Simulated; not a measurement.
A set of 12 reactions (group exchange), with CCSD(T)/CBS values in kJ/mol:

```json
{"reaction": "`OC1(F)[SiH2][Se]1` + CH₄ → `CC1(F)[SiH2][Se]1` + H₂O", "ΔE": "-30.5"}
{"reaction": "`C[S][Zn][NH2]` + `[AlH2][Cl]` → `[NH2][Zn][AlH][Cl]` + CH₃SH", "ΔE": "44.8"}
{"reaction": "`BCB(B)F` + CH₄ → `BCB(C)F` + BH₃", "ΔE": "-26.1"}
{"reaction": "`C[CH2][Cd][Cl]` + `O=CCCBr` → `[Cl][Cd][Br]` + `CCCCC=O`", "ΔE": "-178.1"}
{"reaction": "`B[SiH2]N` + `C=C(O)F` → `B/C=C(/O)F` + `N[SiH3]`", "ΔE": "-77.4"}
{"reaction": "`CCCCCCCCCCO` + `CCO` → `CCCCCCCO` + `CCCCCO`", "ΔE": "0.2"}
{"reaction": "`CC[CH2][SnH3]` + `[Br][SnH3]` → `[SnH3][SnH3]` + `CCCBr`", "ΔE": "60.6"}
{"reaction": "`C[SiH](Cl)CF` + `CC#COC=S` → `C[SiH](Cl)OC=S` + `CC#CCF`", "ΔE": "-202.5"}
{"reaction": "`F[Si](F)(F)F` + `[AlH3]` → `F[Si](F)(F)[AlH2]` + H–F", "ΔE": "150.0"}
{"reaction": "`[CH3][Sn][OH]` + `CN(C)CCCN` → `C[N](C)[Sn][OH]` + `CCCCN`", "ΔE": "-82.6"}
{"reaction": "`B[SiH](C)CF` + `C#C` → `B[SiH](C)C#C` + `CF`", "ΔE": "-59.3"}
{"reaction": "`[OH][AlH]/[CH]=C/F` + `C=O` → `O=[CH][AlH][OH]` + `C=CF`", "ΔE": "43.1"}
```

Calculated with an electronic-structure code (gas phase, PBE0-D4/def2-TZVP geometries, no zero-point term in ΔE). CBS: MP2 limit from def2 TZ/QZ plus the TZ coupled-cluster correction, frozen cores. This one scheme is used for every species. Double bonds are as drawn, so ΔE can hold a change between cis and trans. DFT in def2-TZVPP. B3LYP here is the variant with VWN-RPA as its local correlation; programs differ in this. def2 core potentials past Kr. For Br, Cd, Se, Sn outer-core shells are correlated without core-valence functions, which leaves a few kJ/mol of doubt a bond. Scalar relativity is left out up to krypton. Each species was taken in one conformer, which may not be the lowest.

(1) Give the mean, mean absolute and largest difference (level minus CCSD(T)/CBS, kJ/mol) for: B3LYP-D4, ωB97X-V, ωB97M-V, B2PLYP, PBE, r2SCAN, PBE0, HF/def2-TZVPP, MP2/def2-TZVPP, SCS-MP2/def2-TZVPP, CCSD/def2-TZVPP, CCSD(T)/def2-TZVPP, MP2/def2-QZVPP, HF/CBS(def2). (An estimate is asked.)

The largest T1 diagnostic in the set is 0.017, for `C[N](C)[Sn][OH]` (customary mark 0.02).

CCSD(T)/CBS is a level of theory with its own doubt, and the functionals carry their triple-zeta basis error, so these figures describe this set and don't rank the functionals.

Results:

(1) Computed: 
```
             level  mean  mean absolute  largest
          B3LYP-D4   0.9            5.2     16.1
           ωB97X-V   1.8            3.9     12.8
           ωB97M-V   1.4            4.6     11.7
            B2PLYP   0.6            4.8     13.3
               PBE   1.1           12.3    -24.6
            r2SCAN   2.0            5.9     19.5
              PBE0   0.1            7.0     15.0
     HF/def2-TZVPP  -1.1           11.9    -40.8
    MP2/def2-TZVPP   1.0            5.9     19.2
SCS-MP2/def2-TZVPP   1.3            4.8     15.0
   CCSD/def2-TZVPP   1.3            2.9      8.7
CCSD(T)/def2-TZVPP   1.7            3.3     10.9
    MP2/def2-QZVPP   0.0            5.9     12.4
      HF/CBS(def2)  -1.1           12.6    -42.7
```

Wall-clock times of runs on species here (2 to 33 atoms): PBE0-D4/def2-TZVPP single point (47 runs), 0.15 to 14 s each on 2 to 10 threads, plus one NVIDIA H100 GPU for 5 of the runs; B97M-V/def2-TZVPP single point (35 runs), 0.45 to 25 s each on 2 to 10 threads, plus one NVIDIA H100 GPU for 3 of the runs; wB97X-V/def2-TZVPP single point (47 runs), 0.4 to 30 s each on 2 to 10 threads, plus one NVIDIA H100 GPU for 5 of the runs; wB97M-V/def2-TZVPP single point (47 runs), 0.55 to 37 s each on 2 to 10 threads, plus one NVIDIA H100 GPU for 5 of the runs; MP2/def2-QZVPP single point (33 runs), 4.8 to 76 s each on 2 to 10 threads, plus one NVIDIA H100 GPU for 5 of the runs; PBE0-D4/def2-TZVP vibrational analysis (32 runs), 0.8 s to 5.3 min each on 2 to 4 threads. They ran on various AMD EPYC, Arm Neoverse and Intel Xeon processors (where recorded). Some hosts and some GPUs were shared, so the times are rough. The program was a development build.
